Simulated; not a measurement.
Reactions of C3H8Si2, SMILES `[SiH3]C=C=C[SiH3]`.

Program: an electronic-structure code. Geometries: PBE0-D4/def2-TZVP. ΔE: electronic, gas phase. CBS: MP2 limit from def2 TZ/QZ plus the TZ coupled-cluster correction, frozen cores. This one scheme is used for every species. DFT in def2-TZVPP. B3LYP here is the variant with VWN-RPA as its local correlation; programs differ in this. Elements past krypton have def2 core potentials. For Cd, Sc, Se outer-core shells are correlated without core-valence functions, which leaves a few kJ/mol of doubt a bond. Scalar relativity is left out up to krypton. One conformer a species, not always the lowest.

| reaction | B3LYP-D4 (kJ/mol) | HF/CBS(def2) (kJ/mol) |
| --- | --- | --- |
| `[SiH3]C=C=C[SiH3]` + `N=C(F)F` → `FC(F)=N[SiH3]` + `C=C=C[SiH3]` | -36 | -45 |
| `[SiH3]C=C=C[SiH3]` + H₂Se → `[SiH3][SeH]` + `C=C=C[SiH3]` | -42 | -47 |
| `[SiH3]C=C=C[SiH3]` + `[OH][Cd][F]` → `[F][Cd][O][SiH3]` + `C=C=C[SiH3]` | -88 | -116 |
| `[SiH3]C=C=C[SiH3]` + `CC[Si]O` → `CC[Si]O[SiH3]` + `C=C=C[SiH3]` | -81 | -100 |
| `[SiH3]C=C=C[SiH3]` + `N[SiH2]O[SiH3]` → `[SiH3]N[SiH2]O[SiH3]` + `C=C=C[SiH3]` | -41 | -45 |
| `[SiH3]C=C=C[SiH3]` + `BO` → `BO[SiH3]` + `C=C=C[SiH3]` | -66 | -88 |
| `[SiH3]C=C=C[SiH3]` + `NC(O)O` → `NC(O)O[SiH3]` + `C=C=C[SiH3]` | -69 | -83 |
| `[SiH3]C=C=C[SiH3]` + `OBCO` → `OCBO[SiH3]` + `C=C=C[SiH3]` | -60 | -85 |
| `[SiH3]C=C=C[SiH3]` + `[OH][Sc]([F])[F]` → `[F][Sc]([F])[O][SiH3]` + `C=C=C[SiH3]` | -93 | -117 |
| `[SiH3]C=C=C[SiH3]` + `OC(F)[SiH3]` → `OC(F)[SiH2][SiH3]` + `C=C=C[SiH3]` | 12 | 23 |

(1) Give the CCSD(T)/CBS values in the same order. (An estimate is asked.)

Largest T1 diagnostic: 0.017, for `[OH][Cd][F]`.

Results:

(1) The program gave: -34, -46, -88, -78, -41, -66, -67, -60, -96, 13 kJ/mol.

Wall-clock times of runs on species here (3 to 14 atoms): PBE0-D4/def2-TZVPP single point (22 runs), 0.56 to 5.5 s each on 2 to 4 threads, plus one NVIDIA H100 GPU for one of the runs; PBE0-D4/def2-TZVP vibrational analysis (18 runs), 4.5 s to 3.8 min each on 2 to 4 threads. They ran on various AMD EPYC and Arm Neoverse processors (where recorded). Some hosts and some GPUs were shared, and the program was a development build.
